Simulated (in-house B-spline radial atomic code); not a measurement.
## RPA and G0W0 on r2SCAN0: Ds³⁺

Configuration [Rn] 5f14 6d5 7s2, highest spin, mean-field start r2SCAN0. Computed with a B-spline radial code for spherical atoms: all electrons, scalar-relativistic (spin-free one-electron X2C), finite nucleus, each spin shell either full or empty, empty states to l = 9 with an (l + 1/2)⁻⁴ tail; G0W0 by contour deformation at full frequency.

The configuration is carried over from the isoelectronic series.

Without the two-electron picture change, the correlation of inner shells comes somewhat too large for so heavy an element.

Command:
```bash
python run_gw.py task.json out
```
Settings (radii: box in bohr, nucleus in fm):
```
Z                        110
electrons                107
configuration            [Rn] 5f14 6d5 7s2
hamiltonian              x2c
method                   r2scan0
lmax                     9
rms_radius               6.05221
spin_polarised           True
box_radius               14.14
intervals                67
ion_configuration        [Rn] 5f14 6d5 7s1
```

Run time, properties included: 25 s on 1 thread of Arm Neoverse V1, on a shared host.

Energies (hartree):

```json
{"term": "mean-field total", "value": "-44771.50589"}
{"term": "Hartree-Fock functional on these orbitals", "value": "-44760.02463"}
{"term": "direct second order", "value": "-11.608"}
{"term": "second-order exchange", "value": "2.8099"}
{"term": "SOSEX correction", "value": "2.6606"}
```

Q: What is the RPA correlation energy, and what remains with SOSEX?

A: RPA gives -10.278 hartree (-2.61 eV per electron); RPA + SOSEX gives -7.6171, and the second-order doubles -8.7984 hartree (no singles). SOSEX takes back 26 % of the RPA value.

Quasi-particle levels (eV):

```json
{"level": "7s down", "occupied": "yes", "mean field": "-36.06", "Σx - vxc": "-1.21", "Σc": "?", "QP weight": "?", "G0W0": "?"}
{"level": "6d up", "occupied": "yes", "mean field": "-42.74", "Σx - vxc": "-4.17", "Σc": "-0.63", "QP weight": "0.875", "G0W0": "-47.54"}
{"level": "6d down", "occupied": "no", "mean field": "-34.73", "Σx - vxc": "6.53", "Σc": "-2.99", "QP weight": "0.789", "G0W0": "-31.19"}
```

G0W0 = mean field + (Σx - vxc) + Σc, with Σc (partial-wave tail included) taken at the quasi-particle energy. Only the outer levels were computed. Levels of low weight are left out.

Q: Where does G0W0 put 7s down?

A: At -39.81 eV, with Σc = -2.55 eV and a quasi-particle weight of 0.932.

Q: What does it cost to remove one electron (to [Rn] 5f14 6d5 7s1) by differences of total energies, each species on its own start (correlation terms add to the Hartree-Fock functional)?

A: r2SCAN0 38.77 eV, Hartree-Fock functional 36.99 eV, + RPA 39.82 eV, + RPA + SOSEX 39.12 eV, + second order 40.57 eV.
